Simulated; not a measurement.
Reactions of C3H6BN (`NBC1C=C1`).

Calculated with an electronic-structure code (gas phase, PBE0-D4/def2-TZVP geometries, no zero-point term in ΔE). CCSD(T)/CBS adds triple-zeta CCSD(T) − MP2 to the extrapolated MP2 energy (def2 sets, frozen cores). This one scheme is used for every species. For Se outer-core shells are correlated without core-valence functions, which leaves a few kJ/mol of doubt a bond. Scalar relativity is left out up to krypton. One conformer a species, not always the lowest.

(1) Order these by ΔE at CCSD(T)/CBS, lowest first. (An estimate is asked.)
A. `NBC1C=C1` + `NBF` → `NBBF` + `NC1C=C1`
B. `NBC1C=C1` + CH₄ → `CC1C=C1` + `BN`
C. `NBC1C=C1` + `OCF` → `NBOCF` + `C1=CC1`
D. `NBC1C=C1` + H–F → `FC1C=C1` + `BN`
E. `NBC1C=C1` + H₂Se → `NB[SeH]` + `C1=CC1`

Largest T1 diagnostic: 0.015, for `NBBF`.

Answers

(1) C (-24.8 kcal/mol), E (-13.0 kcal/mol), B (+11.4 kcal/mol), D (+14.3 kcal/mol), A (+54.7 kcal/mol).

Wall-clock times of runs on species here: PBE0-D4/def2-TZVP vibrational analysis (13 runs), 1.2 s to 3.5 min each. They ran on 2 to 4 threads of various AMD EPYC, Arm Neoverse and Intel Xeon processors (where recorded). Some shared hosts; development build.
